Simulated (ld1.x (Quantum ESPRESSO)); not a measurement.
# Cm (Z = 96): TM pseudisation with PBE, scalar-relativistic reference atom.

Input for ld1.x (Quantum ESPRESSO) 7.5:

```
&input
   title='Cm', zed=96., rel=1, dft='PBE', iswitch=3,
   config='[Rn] 5f7 6d1 7s2 7p0',
   nld=4, rlderiv=2.85, eminld=-6.0, emaxld=5.0, deld=0.02
 /
 &inputp
   pseudotype=2, tm=.true., lloc=-1, rcloc=1.25,
   nlcc=.false.,
   file_pseudopw='Cm.UPF', file_wfcaegen='ae.wfc', file_wfcncgen='nc.wfc', file_beta='beta', file_chi='chi'
 /
4
6S  1  0   2.00   0.00  1.85  1.85  0.0
6P  2  1   6.00   0.00  1.85  1.85  0.0
6D  3  2   1.00   0.00  2.60  2.60  0.0
5F  4  3   7.00   0.00  1.65  1.65  0.0
 &test
   configts(1)='5f7 6s2 6p6 6d1 7s2 7p0'
 /
```

Command:

```bash
ld1.x < Cm.in > Cm.out
```

Output (shortened: banner, matrices, multipoles, cross overlaps and the repeated all-electron block are left out):

```
[... start of the log left out ...]

      Wfc   6P  rcut= 1.842  Using Troullier-Martins method

      Wfc   6D  rcut= 2.613  Using Troullier-Martins method

      Wfc   5F  rcut= 1.666  Using Troullier-Martins method

       Warning: n=2, l=0 expected 1 nodes, found 2
       Setting wfc to zero for this iteration
       (This warning will only be printed once per wavefunction)

     ------------------- End of pseudopotential generation -------------------

     Computing logarithmic derivative in   2.83466

       Warning: n=3, l=2 expected 0 nodes, found 1
       Setting wfc to zero for this iteration
       (This warning will only be printed once per wavefunction)

       Warning: n=1, l=0 expected 0 nodes, found 1
       Setting wfc to zero for this iteration
       (This warning will only be printed once per wavefunction)

       Warning: n=2, l=1 expected 0 nodes, found 1
       Setting wfc to zero for this iteration
       (This warning will only be printed once per wavefunction)

     [... 2 repeated lines left out ...]
       (This warning will only be printed once per wavefunction)

 %%%%%%%%%%%%%%%%%%%%%%%%%%%%%%%%%%%%%%%%%%%%%%%%%%%%%%%%%%%%%%%%%%%%%%%%%%%%%%
     Error in routine run_pseudo (1):
     Errors in PS-KS equation
 %%%%%%%%%%%%%%%%%%%%%%%%%%%%%%%%%%%%%%%%%%%%%%%%%%%%%%%%%%%%%%%%%%%%%%%%%%%%%%

     stopping ...
```

The run stopped because the pseudo-atom solver did not find the valence states with the expected number of nodes, which is the usual sign of a ghost state.

The run took about 0.98 s on one core of a shared server CPU.
